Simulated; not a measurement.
Input (r2SCAN/def2-TZVP):

Input:
```yaml
crystal:
  periodic: [false, false, false]
  atoms:
    - {symbol: Mg, position_ang: [0.00044284, 0.00155158, 0.00008705]}
    - {symbol: O, position_ang: [-0.16881874, -0.05431306, 1.76260046]}
    - {symbol: O, position_ang: [0.16692240, 0.04766886, -1.76297324]}
    - {symbol: H, position_ang: [0.14554465, -0.17160218, 2.65193648]}
    - {symbol: H, position_ang: [-0.13568805, 0.20613678, -2.64999887]}
basis:
  gaussian:
    orbitals: def2-TZVP
hamiltonian:
  xc: {name: r2SCAN}
relax: {f_tol: 0.003, max_steps: 100}
```

Output:

```
Functional definition: r2SCAN
integrals: 0.03 GiB planned
678 factors; their error is unknown
mean field: 0.24 GiB planned
mean field evaluation 1: about -9557.6830 eV, gradient 9.5e1 eV
mean field evaluation 2: about -9454.2087 eV, gradient 2.1e2 eV
mean field evaluation 4: about -9572.4822 eV, gradient 3.2e0 eV
mean field evaluation 8: about -9572.4988 eV, gradient 4.5e-2 eV
mean field evaluation 16: about -9572.4896 eV, gradient 3.2e-5 eV
mean field -9572.48959743 eV, -351.7825042391 hartree, gradient 3.1e-5 eV, S^2 0.000000; 0 other end points of the search recorded, 0 dependent functions left out
the calculation of the forces begins
reference -9572.48960936 eV, -351.7825046775 hartree; 15, 15 occupied and 91, 91 virtual orbitals, 678 factors
relax step   1: F+E_penalty+E_count = -9572.48959743 eV  Δ(F+E_penalty+E_count) = +0.000e0 eV  max|allowed force component| = 3.449e-2 eV/Å  Δτ_max = 0.0000 Å  (27 SCF iters, accepted)
these checks for a lower state are left out or cut short: starts, cluster_reference, orbital_swaps, neighbouring_geometries, increment
integrals: 0.03 GiB planned
678 factors; their error is unknown
mean field: 0.24 GiB planned
mean field -9572.48970183 eV, -351.7825080756 hartree, gradient 5.8e-6 eV, S^2 0.000000; 0 other end points of the search recorded, 0 dependent functions left out
the calculation of the forces begins
reference -9572.48971376 eV, -351.7825085139 hartree; 15, 15 occupied and 91, 91 virtual orbitals, 678 factors
relax step   2: F+E_penalty+E_count = -9572.48970183 eV  Δ(F+E_penalty+E_count) = -1.044e-4 eV  max|allowed force component| = 2.895e-2 eV/Å  Δτ_max = 0.0011 Å  (30 SCF iters, accepted)
these checks for a lower state are left out or cut short: starts, cluster_reference, orbital_swaps, neighbouring_geometries, increment
integrals: 0.03 GiB planned
678 factors; their error is unknown
mean field: 0.24 GiB planned
mean field evaluation 32: about -9572.4906 eV, gradient 5.9e-6 eV
mean field -9572.49057520 eV, -351.7825401716 hartree, gradient 5.9e-6 eV, S^2 0.000000; 0 other end points of the search recorded, 0 dependent functions left out
the calculation of the forces begins
reference -9572.49058712 eV, -351.7825406095 hartree; 15, 15 occupied and 91, 91 virtual orbitals, 678 factors
relax step   3: F+E_penalty+E_count = -9572.49057520 eV  Δ(F+E_penalty+E_count) = -8.734e-4 eV  max|allowed force component| = 5.857e-2 eV/Å  Δτ_max = 0.0132 Å  (29 SCF iters, accepted)
these checks for a lower state are left out or cut short: starts, cluster_reference, orbital_swaps, neighbouring_geometries, increment
integrals: 0.03 GiB planned
678 factors; their error is unknown
mean field: 0.24 GiB planned
mean field -9572.49201069 eV, -351.7825929246 hartree, gradient 6.3e-6 eV, S^2 0.000000; 0 other end points of the search recorded, 0 dependent functions left out
the calculation of the forces begins
reference -9572.49202259 eV, -351.7825933619 hartree; 15, 15 occupied and 91, 91 virtual orbitals, 678 factors
relax step   4: F+E_penalty+E_count = -9572.49201069 eV  Δ(F+E_penalty+E_count) = -1.435e-3 eV  max|allowed force component| = 2.732e-2 eV/Å  Δτ_max = 0.0285 Å  (29 SCF iters, accepted)
these checks for a lower state are left out or cut short: starts, cluster_reference, orbital_swaps, neighbouring_geometries, increment
integrals: 0.03 GiB planned
678 factors; their error is unknown
mean field: 0.24 GiB planned
mean field -9572.49309353 eV, -351.7826327183 hartree, gradient 6.9e-6 eV, S^2 0.000000; 0 other end points of the search recorded, 0 dependent functions left out
the calculation of the forces begins
reference -9572.49310542 eV, -351.7826331554 hartree; 15, 15 occupied and 91, 91 virtual orbitals, 678 factors
relax step   5: F+E_penalty+E_count = -9572.49309353 eV  Δ(F+E_penalty+E_count) = -1.083e-3 eV  max|allowed force component| = 8.477e-2 eV/Å  Δτ_max = 0.0451 Å  (29 SCF iters, accepted)
these checks for a lower state are left out or cut short: starts, cluster_reference, orbital_swaps, neighbouring_geometries, increment
integrals: 0.03 GiB planned
678 factors; their error is unknown
mean field: 0.24 GiB planned
mean field -9572.49336145 eV, -351.7826425642 hartree, gradient 5.3e-6 eV, S^2 0.000000; 0 other end points of the search recorded, 0 dependent functions left out
[...]
the calculation of the forces begins
reference -9572.49337335 eV, -351.7826430015 hartree; 15, 15 occupied and 91, 91 virtual orbitals, 678 factors
relax step   6: F+E_penalty+E_count = -9572.49336145 eV  Δ(F+E_penalty+E_count) = -2.679e-4 eV  max|allowed force component| = 3.127e-3 eV/Å  Δτ_max = 0.0205 Å  (29 SCF iters, accepted)
these checks for a lower state are left out or cut short: starts, cluster_reference, orbital_swaps, neighbouring_geometries, increment
integrals: 0.03 GiB planned
678 factors; their error is unknown
mean field: 0.24 GiB planned
mean field evaluation 64: about -9572.4934 eV, gradient 4.9e-6 eV
mean field -9572.49341685 eV, -351.7826446003 hartree, gradient 4.9e-6 eV, S^2 0.000000; 0 other end points of the search recorded, 0 dependent functions left out
the calculation of the forces begins
reference -9572.49342876 eV, -351.7826450378 hartree; 15, 15 occupied and 91, 91 virtual orbitals, 678 factors
relax step   7: F+E_penalty+E_count = -9572.49341685 eV  Δ(F+E_penalty+E_count) = -5.541e-5 eV  max|allowed force component| = 2.115e-2 eV/Å  Δτ_max = 0.0130 Å  (29 SCF iters, accepted)
these checks for a lower state are left out or cut short: starts, cluster_reference, orbital_swaps, neighbouring_geometries, increment
integrals: 0.03 GiB planned
678 factors; their error is unknown
mean field: 0.24 GiB planned
mean field -9572.49313594 eV, -351.7826342771 hartree, gradient 5.3e-6 eV, S^2 0.000000; 0 other end points of the search recorded, 0 dependent functions left out
the calculation of the forces begins
reference -9572.49314787 eV, -351.7826347153 hartree; 15, 15 occupied and 91, 91 virtual orbitals, 678 factors
relax step   8: F+E_penalty+E_count = -9572.49313594 eV  Δ(F+E_penalty+E_count) = +2.809e-4 eV  max|allowed force component| = 1.441e-1 eV/Å  Δτ_max = 0.0406 Å  (29 SCF iters, rejected (line search))
these checks for a lower state are left out or cut short: starts, cluster_reference, orbital_swaps, neighbouring_geometries, increment
integrals: 0.03 GiB planned
678 factors; their error is unknown
mean field: 0.24 GiB planned
mean field -9572.49344835 eV, -351.7826457576 hartree, gradient 4.8e-6 eV, S^2 0.000000; 0 other end points of the search recorded, 0 dependent functions left out
the calculation of the forces begins
reference -9572.49346026 eV, -351.7826461953 hartree; 15, 15 occupied and 91, 91 virtual orbitals, 678 factors
relax step   9: F+E_penalty+E_count = -9572.49344835 eV  Δ(F+E_penalty+E_count) = -3.149e-5 eV  max|allowed force component| = 2.271e-3 eV/Å  Δτ_max = 0.0088 Å  (29 SCF iters, accepted)
these checks for a lower state are left out or cut short: starts, cluster_reference, orbital_swaps, neighbouring_geometries, increment
integrals: 0.03 GiB planned
678 factors; their error is unknown
mean field: 0.24 GiB planned
mean field -9572.49335146 eV, -351.7826421972 hartree, gradient 4.8e-6 eV, S^2 0.000000; 0 other end points of the search recorded, 0 dependent functions left out
the calculation of the forces begins
reference -9572.49336338 eV, -351.7826426353 hartree; 15, 15 occupied and 91, 91 virtual orbitals, 678 factors
relax step  10: F+E_penalty+E_count = -9572.49335146 eV  Δ(F+E_penalty+E_count) = +9.688e-5 eV  max|allowed force component| = 8.503e-2 eV/Å  Δτ_max = 0.0299 Å  (29 SCF iters, rejected (line search))
these checks for a lower state are left out or cut short: starts, cluster_reference, orbital_swaps, neighbouring_geometries, increment
integrals: 0.03 GiB planned
678 factors; their error is unknown
mean field: 0.24 GiB planned
mean field evaluation 96: about -9572.4935 eV, gradient 4.7e-6 eV
mean field -9572.49346193 eV, -351.7826462569 hartree, gradient 4.7e-6 eV, S^2 0.000000; 0 other end points of the search recorded, 0 dependent functions left out
the calculation of the forces begins
reference -9572.49347385 eV, -351.7826466948 hartree; 15, 15 occupied and 91, 91 virtual orbitals, 678 factors
relax step  11: F+E_penalty+E_count = -9572.49346193 eV  Δ(F+E_penalty+E_count) = -1.359e-5 eV  max|allowed force component| = 2.309e-2 eV/Å  Δτ_max = 0.0146 Å  (28 SCF iters, accepted)
these checks for a lower state are left out or cut short: starts, cluster_reference, orbital_swaps, neighbouring_geometries, increment
integrals: 0.03 GiB planned
678 factors; their error is unknown
mean field: 0.24 GiB planned
mean field -9572.49346867 eV, -351.7826465045 hartree, gradient 2.5e-5 eV, S^2 0.000000; 0 other end points of the search recorded, 0 dependent functions left out
the calculation of the forces begins
reference -9572.49348058 eV, -351.7826469423 hartree; 15, 15 occupied and 91, 91 virtual orbitals, 678 factors
relax step  12: F+E_penalty+E_count = -9572.49346867 eV  Δ(F+E_penalty+E_count) = -6.737e-6 eV  max|allowed force component| = 1.179e-2 eV/Å  Δτ_max = 0.0008 Å  (20 SCF iters, accepted)
these checks for a lower state are left out or cut short: starts, cluster_reference, orbital_swaps, neighbouring_geometries, increment
integrals: 0.03 GiB planned
678 factors; their error is unknown
mean field: 0.24 GiB planned
mean field -9572.49347503 eV, -351.7826467382 hartree, gradient 4.6e-6 eV, S^2 0.000000; 0 other end points of the search recorded, 0 dependent functions left out
the calculation of the forces begins
reference -9572.49348695 eV, -351.7826471761 hartree; 15, 15 occupied and 91, 91 virtual orbitals, 678 factors
relax step  13: F+E_penalty+E_count = -9572.49347503 eV  Δ(F+E_penalty+E_count) = -6.360e-6 eV  max|allowed force component| = 3.172e-4 eV/Å  Δτ_max = 0.0031 Å  (30 SCF iters, accepted)
these checks for a lower state are left out or cut short: starts, cluster_reference, orbital_swaps, neighbouring_geometries, increment
integrals: 0.03 GiB planned
678 factors; their error is unknown
mean field: 0.24 GiB planned
mean field -9572.49347845 eV, -351.7826468639 hartree, gradient 4.6e-6 eV, S^2 0.000000; 0 other end points of the search recorded, 0 dependent functions left out
the calculation of the forces begins
reference -9572.49349037 eV, -351.7826473018 hartree; 15, 15 occupied and 91, 91 virtual orbitals, 678 factors
relax step  14: F+E_penalty+E_count = -9572.49347845 eV  Δ(F+E_penalty+E_count) = -3.420e-6 eV  max|allowed force component| = 1.831e-3 eV/Å  Δτ_max = 0.0048 Å  (29 SCF iters, accepted)
these checks for a lower state are left out or cut short: starts, cluster_reference, orbital_swaps, neighbouring_geometries, increment
integrals: 0.03 GiB planned
678 factors; their error is unknown
mean field: 0.24 GiB planned
mean field evaluation 128: about -9572.4935 eV, gradient 4.6e-6 eV
mean field -9572.49347992 eV, -351.7826469179 hartree, gradient 4.6e-6 eV, S^2 0.000000; 0 other end points of the search recorded, 0 dependent functions left out
the calculation of the forces begins
reference -9572.49349184 eV, -351.7826473560 hartree; 15, 15 occupied and 91, 91 virtual orbitals, 678 factors
relax step  15: F+E_penalty+E_count = -9572.49347992 eV  Δ(F+E_penalty+E_count) = -1.471e-6 eV  max|allowed force component| = 1.738e-2 eV/Å  Δτ_max = 0.0133 Å  (29 SCF iters, accepted)
these checks for a lower state are left out or cut short: starts, cluster_reference, orbital_swaps, neighbouring_geometries, increment
integrals: 0.03 GiB planned
678 factors; their error is unknown
mean field: 0.24 GiB planned
mean field -9572.49348217 eV, -351.7826470008 hartree, gradient 4.6e-6 eV, S^2 0.000000; 0 other end points of the search recorded, 0 dependent functions left out
the calculation of the forces begins
reference -9572.49349409 eV, -351.7826474388 hartree; 15, 15 occupied and 91, 91 virtual orbitals, 678 factors
relax step  16: F+E_penalty+E_count = -9572.49348217 eV  Δ(F+E_penalty+E_count) = -2.253e-6 eV  max|allowed force component| = 5.190e-3 eV/Å  Δτ_max = 0.0050 Å  (30 SCF iters, accepted)
these checks for a lower state are left out or cut short: starts, cluster_reference, orbital_swaps, neighbouring_geometries, increment
integrals: 0.03 GiB planned
678 factors; their error is unknown
mean field: 0.24 GiB planned
mean field -9572.49348297 eV, -351.7826470302 hartree, gradient 4.6e-6 eV, S^2 0.000000; 0 other end points of the search recorded, 0 dependent functions left out
the calculation of the forces begins
reference -9572.49349489 eV, -351.7826474682 hartree; 15, 15 occupied and 91, 91 virtual orbitals, 678 factors
relax step  17: F+E_penalty+E_count = -9572.49348297 eV  Δ(F+E_penalty+E_count) = -8.009e-7 eV  max|allowed force component| = 2.139e-3 eV/Å  Δτ_max = 0.0038 Å  (30 SCF iters, accepted)
integrals: 0.03 GiB planned
678 factors; their error is unknown
mean field: 0.24 GiB planned
mean field evaluation 160: about -9572.4935 eV, gradient 4.8e-4 eV
mean field -9572.49348297 eV, -351.7826470302 hartree, gradient 4.3e-5 eV, S^2 0.000000; 1 other end points of the search recorded, 0 dependent functions left out
the calculation of the forces begins
reference -9572.49349489 eV, -351.7826474682 hartree; 15, 15 occupied and 91, 91 virtual orbitals, 678 factors
Total energy: -9572.49349489 eV, -351.7826474682 hartree
Atom 0 at     0.001614     0.005657     0.000317 Å, force     0.000132     0.000464     0.000026 eV/Å
Atom 1 at    -0.009292    -0.089069     1.755220 Å, force    -0.000064    -0.000220     0.000969 eV/Å
Atom 2 at     0.012849     0.101530    -1.754521 Å, force    -0.000033    -0.000119    -0.000988 eV/Å
Atom 3 at     0.041508    -0.157166     2.699526 Å, force     0.000020    -0.000193     0.002132 eV/Å
Atom 4 at    -0.038276     0.168490    -2.698891 Å, force    -0.000056     0.000068    -0.002139 eV/Å
Dipole moment:    -0.000280    -0.000982    -0.000055 e Å
```
